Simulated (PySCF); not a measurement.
ammonia borane (H₆BN), singlet, at a GFN2-xTB geometry; B3LYP/6-31G*, TDA (PySCF).

This input is right and runs as meant.

Here is a job for PySCF.
```python
from pyscf import gto, scf, dft, tdscf

mol = gto.Mole()
mol.atom = '''
    B    -0.914349    0.116302   -0.019613
    N     0.730432   -0.092908    0.015668
    H    -1.313250   -0.629615   -0.857508
    H    -1.084705    1.262016   -0.295112
    H    -1.295271   -0.162636    1.073398
    H     0.928143   -1.058829    0.247430
    H     1.119424    0.524376    0.718129
    H     1.104377    0.133537   -0.897947
'''
mol.basis = '6-31g*'
mol.charge = 0
mol.spin = 0
mol.verbose = 4
mol.build()

mf = dft.RKS(mol)
mf.xc = 'b3lyp'
mf.kernel()
td = mf.TDA()
td.nstates = 5
td.kernel()
td.analyze()
```

It converges to -83.21017 Eh.

Edit:
```diff
 mf.xc = 'b3lyp'
+mf.max_cycle = 2
 mf.kernel()
```

Problem. What does the program do after this edit?

Solution. The response ran on an unconverged SCF. The run doesn't converge: `WARN: Ground state SCF is not converged`.

Edit:
```diff
 td.nstates = 5
+td.max_cycle = 1
 td.kernel()
```

Problem. Predict the outcome of the edited job.

Solution. td.max_cycle is too small. The run doesn't converge: `TD-SCF states [0, 1, 2, 3, 4] not converged.`.

Edit:
```diff
 mf.kernel()
-td = mf.TDA()
+td = mf.TDDFT_TDA()
 td.nstates = 5
```

Problem. Predict the outcome of the edited job.

Solution. The class name is misspelt. The run stops with an error: `AttributeError: 'RKS' object has no attribute 'TDDFT_TDA'`.
